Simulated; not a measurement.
Calculation: the program with B3LYP-D3(BJ)/def2-TZVP. In this run the bonds changed from the drawn structure B1BBB1. No frequencies were computed at this level; a stability line speaks of the orbitals, not of the geometry.

Input:
```yaml
crystal:
  periodic: [false, false, false]
  atoms:
    - { symbol: B, position_ang: [-0.967688, -0.657572, -0.024679] }
    - { symbol: B, position_ang: [0.673357, -0.970214, -0.010907] }
    - { symbol: B, position_ang: [0.967278, 0.663571, -0.006391] }
    - { symbol: B, position_ang: [-0.673141, 0.97192, -0.020164] }
    - { symbol: H, position_ang: [-1.876419, -1.29711, -0.463274] }
    - { symbol: H, position_ang: [1.292506, -1.845862, 0.520843] }
    - { symbol: H, position_ang: [1.88305, 1.282213, -0.472699] }
    - { symbol: H, position_ang: [-1.298943, 1.853055, 0.477272] }
basis:
  gaussian: { orbitals: def2-tzvp }
hamiltonian:
  xc: b3lyp
  dispersion: d3bj
relax:
  max_steps: 150
```

Output:

```
[...]
reference -2766.87801758 eV, -101.6808916886 hartree; 12, 12 occupied and 136, 136 virtual orbitals, 852 factors
relax step   8: F+E_penalty+E_count = -2767.12390578 eV  Δ(F+E_penalty+E_count) = -1.977e-1 eV  max|allowed force component| = 4.088e-1 eV/Å  Δτ_max = 0.1952 Å  (39 SCF iters, accepted)
these checks for a lower state are left out or cut short: starts, cluster_reference, orbital_swaps, neighbouring_geometries, increment
852 factors; their error is unknown
mean field evaluation 128: about -2767.0881 eV, gradient 1.1e-5 eV
mean field -2767.08811216 eV, -101.6886125220 hartree, gradient 1.1e-5 eV, S^2 0.000000; 0 other end points of the search recorded, 0 dependent functions left out
reference -2767.08837843 eV, -101.6886223076 hartree; 12, 12 occupied and 136, 136 virtual orbitals, 852 factors
relax step   9: F+E_penalty+E_count = -2767.33054626 eV  Δ(F+E_penalty+E_count) = -2.066e-1 eV  max|allowed force component| = 4.763e-1 eV/Å  Δτ_max = 0.1954 Å  (40 SCF iters, accepted)
these checks for a lower state are left out or cut short: starts, cluster_reference, orbital_swaps, neighbouring_geometries, increment
852 factors; their error is unknown
mean field -2767.29567668 eV, -101.6962403777 hartree, gradient 1.1e-5 eV, S^2 0.000000; 0 other end points of the search recorded, 0 dependent functions left out
reference -2767.29594214 eV, -101.6962501331 hartree; 12, 12 occupied and 136, 136 virtual orbitals, 852 factors
relax step  10: F+E_penalty+E_count = -2767.53737251 eV  Δ(F+E_penalty+E_count) = -2.068e-1 eV  max|allowed force component| = 4.605e-1 eV/Å  Δτ_max = 0.1968 Å  (38 SCF iters, accepted)
these checks for a lower state are left out or cut short: starts, cluster_reference, orbital_swaps, neighbouring_geometries, increment
852 factors; their error is unknown
mean field -2767.45233450 eV, -101.7019974462 hartree, gradient 9.0e-6 eV, S^2 0.000000; 0 other end points of the search recorded, 0 dependent functions left out
reference -2767.45259792 eV, -101.7020071270 hartree; 12, 12 occupied and 136, 136 virtual orbitals, 852 factors
relax step  11: F+E_penalty+E_count = -2767.69487574 eV  Δ(F+E_penalty+E_count) = -1.575e-1 eV  max|allowed force component| = 1.080e0 eV/Å  Δτ_max = 0.1951 Å  (36 SCF iters, accepted)
these checks for a lower state are left out or cut short: starts, cluster_reference, orbital_swaps, neighbouring_geometries, increment
852 factors; their error is unknown
mean field -2767.64025760 eV, -101.7089034930 hartree, gradient 1.1e-5 eV, S^2 0.000000; 0 other end points of the search recorded, 0 dependent functions left out
reference -2767.64051829 eV, -101.7089130730 hartree; 12, 12 occupied and 136, 136 virtual orbitals, 852 factors
relax step  12: F+E_penalty+E_count = -2767.88328818 eV  Δ(F+E_penalty+E_count) = -1.884e-1 eV  max|allowed force component| = 4.330e-1 eV/Å  Δτ_max = 0.1947 Å  (37 SCF iters, accepted)
these checks for a lower state are left out or cut short: starts, cluster_reference, orbital_swaps, neighbouring_geometries, increment
852 factors; their error is unknown
mean field -2767.72660163 eV, -101.7120765775 hartree, gradient 1.9e-5 eV, S^2 0.000000; 0 other end points of the search recorded, 0 dependent functions left out
reference -2767.72686053 eV, -101.7120860919 hartree; 12, 12 occupied and 136, 136 virtual orbitals, 852 factors
relax step  13: F+E_penalty+E_count = -2767.96958941 eV  Δ(F+E_penalty+E_count) = -8.630e-2 eV  max|allowed force component| = 5.320e-1 eV/Å  Δτ_max = 0.1950 Å  (33 SCF iters, accepted)
these checks for a lower state are left out or cut short: starts, cluster_reference, orbital_swaps, neighbouring_geometries, increment
852 factors; their error is unknown
mean field evaluation 160: about -2767.7459 eV, gradient 4.8e0 eV
mean field -2767.82786655 eV, -101.7157979945 hartree, gradient 1.7e-5 eV, S^2 0.000000; 0 other end points of the search recorded, 0 dependent functions left out
reference -2767.82812601 eV, -101.7158075297 hartree; 12, 12 occupied and 136, 136 virtual orbitals, 852 factors
relax step  14: F+E_penalty+E_count = -2768.07005988 eV  Δ(F+E_penalty+E_count) = -1.005e-1 eV  max|allowed force component| = 5.265e-1 eV/Å  Δτ_max = 0.1212 Å  (33 SCF iters, accepted)
these checks for a lower state are left out or cut short: starts, cluster_reference, orbital_swaps, neighbouring_geometries, increment
852 factors; their error is unknown
mean field -2768.03876529 eV, -101.7235483803 hartree, gradient 7.5e-6 eV, S^2 0.000000; 0 other end points of the search recorded, 0 dependent functions left out
reference -2768.03902559 eV, -101.7235579464 hartree; 12, 12 occupied and 136, 136 virtual orbitals, 852 factors
relax step  15: F+E_penalty+E_count = -2768.27988915 eV  Δ(F+E_penalty+E_count) = -2.098e-1 eV  max|allowed force component| = 8.701e-1 eV/Å  Δτ_max = 0.1910 Å  (32 SCF iters, accepted)
these checks for a lower state are left out or cut short: starts, cluster_reference, orbital_swaps, neighbouring_geometries, increment
852 factors; their error is unknown
mean field -2768.33184984 eV, -101.7343190387 hartree, gradient 7.5e-6 eV, S^2 0.000000; 0 other end points of the search recorded, 0 dependent functions left out
reference -2768.33211189 eV, -101.7343286692 hartree; 12, 12 occupied and 136, 136 virtual orbitals, 852 factors
relax step  16: F+E_penalty+E_count = -2768.57098225 eV  Δ(F+E_penalty+E_count) = -2.911e-1 eV  max|allowed force component| = 1.013e0 eV/Å  Δτ_max = 0.1990 Å  (33 SCF iters, accepted)
these checks for a lower state are left out or cut short: starts, cluster_reference, orbital_swaps, neighbouring_geometries, increment
852 factors; their error is unknown
mean field -2768.62980825 eV, -101.7452688086 hartree, gradient 1.9e-5 eV, S^2 0.000000; 0 other end points of the search recorded, 0 dependent functions left out
reference -2768.63007006 eV, -101.7452784299 hartree; 12, 12 occupied and 136, 136 virtual orbitals, 852 factors
relax step  17: F+E_penalty+E_count = -2768.86772298 eV  Δ(F+E_penalty+E_count) = -2.967e-1 eV  max|allowed force component| = 1.089e0 eV/Å  Δτ_max = 0.1949 Å  (33 SCF iters, accepted)
these checks for a lower state are left out or cut short: starts, cluster_reference, orbital_swaps, neighbouring_geometries, increment
852 factors; their error is unknown
mean field evaluation 192: about -2768.9116 eV, gradient 5.9e-3 eV
mean field -2768.91163971 eV, -101.7556259235 hartree, gradient 1.8e-5 eV, S^2 0.000000; 0 other end points of the search recorded, 0 dependent functions left out
reference -2768.91190114 eV, -101.7556355309 hartree; 12, 12 occupied and 136, 136 virtual orbitals, 852 factors
relax step  18: F+E_penalty+E_count = -2769.14881783 eV  Δ(F+E_penalty+E_count) = -2.811e-1 eV  max|allowed force component| = 7.086e-1 eV/Å  Δτ_max = 0.1950 Å  (33 SCF iters, accepted)
these checks for a lower state are left out or cut short: starts, cluster_reference, orbital_swaps, neighbouring_geometries, increment
852 factors; their error is unknown
mean field -2769.06185287 eV, -101.7611461553 hartree, gradient 2.4e-5 eV, S^2 0.000000; 0 other end points of the search recorded, 0 dependent functions left out
reference -2769.06211440 eV, -101.7611557666 hartree; 12, 12 occupied and 136, 136 virtual orbitals, 852 factors
relax step  19: F+E_penalty+E_count = -2769.29860653 eV  Δ(F+E_penalty+E_count) = -1.498e-1 eV  max|allowed force component| = 4.582e-1 eV/Å  Δτ_max = 0.1949 Å  (32 SCF iters, accepted)
these checks for a lower state are left out or cut short: starts, cluster_reference, orbital_swaps, neighbouring_geometries, increment
852 factors; their error is unknown
mean field -2769.06204787 eV, -101.7611533214 hartree, gradient 1.1e-5 eV, S^2 0.000000; 0 other end points of the search recorded, 0 dependent functions left out
reference -2769.06230942 eV, -101.7611629333 hartree; 12, 12 occupied and 136, 136 virtual orbitals, 852 factors
relax step  20: F+E_penalty+E_count = -2769.29815589 eV  Δ(F+E_penalty+E_count) = +4.506e-4 eV  max|allowed force component| = 1.178e0 eV/Å  Δτ_max = 0.2000 Å  (38 SCF iters, rejected (line search))
these checks for a lower state are left out or cut short: starts, cluster_reference, orbital_swaps, neighbouring_geometries, increment
852 factors; their error is unknown
mean field -2769.12726319 eV, -101.7635499405 hartree, gradient 1.3e-5 eV, S^2 0.000000; 0 other end points of the search recorded, 0 dependent functions left out
reference -2769.12752445 eV, -101.7635595414 hartree; 12, 12 occupied and 136, 136 virtual orbitals, 852 factors
relax step  21: F+E_penalty+E_count = -2769.36336456 eV  Δ(F+E_penalty+E_count) = -6.476e-2 eV  max|allowed force component| = 3.807e-1 eV/Å  Δτ_max = 0.0999 Å  (33 SCF iters, accepted)
these checks for a lower state are left out or cut short: starts, cluster_reference, orbital_swaps, neighbouring_geometries, increment
852 factors; their error is unknown
mean field -2769.11925805 eV, -101.7632557568 hartree, gradient 1.2e-5 eV, S^2 0.000000; 0 other end points of the search recorded, 0 dependent functions left out
reference -2769.11952026 eV, -101.7632653930 hartree; 12, 12 occupied and 136, 136 virtual orbitals, 852 factors
relax step  22: F+E_penalty+E_count = -2769.35575328 eV  Δ(F+E_penalty+E_count) = +7.611e-3 eV  max|allowed force component| = 5.033e-1 eV/Å  Δτ_max = 0.0632 Å  (34 SCF iters, rejected (line search))
these checks for a lower state are left out or cut short: starts, cluster_reference, orbital_swaps, neighbouring_geometries, increment
852 factors; their error is unknown
mean field evaluation 224: about -2769.1319 eV, gradient 2.4e0 eV
mean field -2769.14074071 eV, -101.7640452300 hartree, gradient 1.2e-5 eV, S^2 0.000000; 0 other end points of the search recorded, 0 dependent functions left out
reference -2769.14100210 eV, -101.7640548359 hartree; 12, 12 occupied and 136, 136 virtual orbitals, 852 factors
relax step  23: F+E_penalty+E_count = -2769.37673280 eV  Δ(F+E_penalty+E_count) = -1.337e-2 eV  max|allowed force component| = 1.627e-1 eV/Å  Δτ_max = 0.0308 Å  (33 SCF iters, accepted)
these checks for a lower state are left out or cut short: starts, cluster_reference, orbital_swaps, neighbouring_geometries, increment
852 factors; their error is unknown
mean field -2769.14751801 eV, -101.7642942911 hartree, gradient 1.1e-5 eV, S^2 0.000000; 0 other end points of the search recorded, 0 dependent functions left out
reference -2769.14777945 eV, -101.7643038990 hartree; 12, 12 occupied and 136, 136 virtual orbitals, 852 factors
relax step  24: F+E_penalty+E_count = -2769.38298765 eV  Δ(F+E_penalty+E_count) = -6.255e-3 eV  max|allowed force component| = 1.078e-1 eV/Å  Δτ_max = 0.0499 Å  (33 SCF iters, accepted)
these checks for a lower state are left out or cut short: starts, cluster_reference, orbital_swaps, neighbouring_geometries, increment
852 factors; their error is unknown
mean field -2769.14820513 eV, -101.7643195426 hartree, gradient 1.2e-5 eV, S^2 0.000000; 0 other end points of the search recorded, 0 dependent functions left out
reference -2769.14846706 eV, -101.7643291681 hartree; 12, 12 occupied and 136, 136 virtual orbitals, 852 factors
relax step  25: F+E_penalty+E_count = -2769.38360421 eV  Δ(F+E_penalty+E_count) = -6.166e-4 eV  max|allowed force component| = 9.538e-2 eV/Å  Δτ_max = 0.0287 Å  (32 SCF iters, accepted)
these checks for a lower state are left out or cut short: starts, cluster_reference, orbital_swaps, neighbouring_geometries, increment
852 factors; their error is unknown
mean field -2769.14868012 eV, -101.7643369979 hartree, gradient 1.2e-5 eV, S^2 0.000000; 0 other end points of the search recorded, 0 dependent functions left out
reference -2769.14894178 eV, -101.7643466138 hartree; 12, 12 occupied and 136, 136 virtual orbitals, 852 factors
relax step  26: F+E_penalty+E_count = -2769.38418125 eV  Δ(F+E_penalty+E_count) = -5.770e-4 eV  max|allowed force component| = 1.729e-2 eV/Å  Δτ_max = 0.0171 Å  (34 SCF iters, accepted)
these checks for a lower state are left out or cut short: starts, cluster_reference, orbital_swaps, neighbouring_geometries, increment
852 factors; their error is unknown
mean field evaluation 256: about -2769.1488 eV, gradient 4.7e-3 eV
mean field -2769.14877711 eV, -101.7643405623 hartree, gradient 1.2e-5 eV, S^2 0.000000; 0 other end points of the search recorded, 0 dependent functions left out
reference -2769.14903879 eV, -101.7643501789 hartree; 12, 12 occupied and 136, 136 virtual orbitals, 852 factors
relax step  27: F+E_penalty+E_count = -2769.38429495 eV  Δ(F+E_penalty+E_count) = -1.137e-4 eV  max|allowed force component| = 3.089e-3 eV/Å  Δτ_max = 0.0049 Å  (34 SCF iters, accepted)
852 factors; their error is unknown
mean field -2769.14877711 eV, -101.7643405622 hartree, gradient 1.4e-5 eV, S^2 0.000000; 1 other end points of the search recorded, 0 dependent functions left out
reference -2769.14903879 eV, -101.7643501788 hartree; 12, 12 occupied and 136, 136 virtual orbitals, 852 factors
Total energy: -2769.38455663 eV, -101.7730053000 hartree
Atom 0 at    -0.562856    -0.520664    -0.122617 Å, force     0.000626    -0.000046    -0.000114 eV/Å
Atom 1 at     0.951271    -1.211841     0.199235 Å, force     0.001386    -0.001460    -0.000445 eV/Å
Atom 2 at     0.787998     0.299316     0.169852 Å, force    -0.003088     0.001041    -0.000561 eV/Å
Atom 3 at    -0.541403     1.116380    -0.111687 Å, force     0.000649    -0.002106     0.000466 eV/Å
Atom 4 at    -1.592688    -1.051837    -0.345443 Å, force    -0.000134     0.000270     0.000405 eV/Å
Atom 5 at     1.438617    -2.274436     0.299588 Å, force    -0.000488     0.000514     0.000123 eV/Å
Atom 6 at     0.725270     1.569816     0.161124 Å, force     0.000578     0.001130     0.000595 eV/Å
Atom 7 at    -1.206208     2.073267    -0.250051 Å, force     0.000472     0.000658    -0.000469 eV/Å
Dipole moment:    -0.090405     0.291723    -0.018284 e Å
```

Cost: around 90 core-seconds (rough).
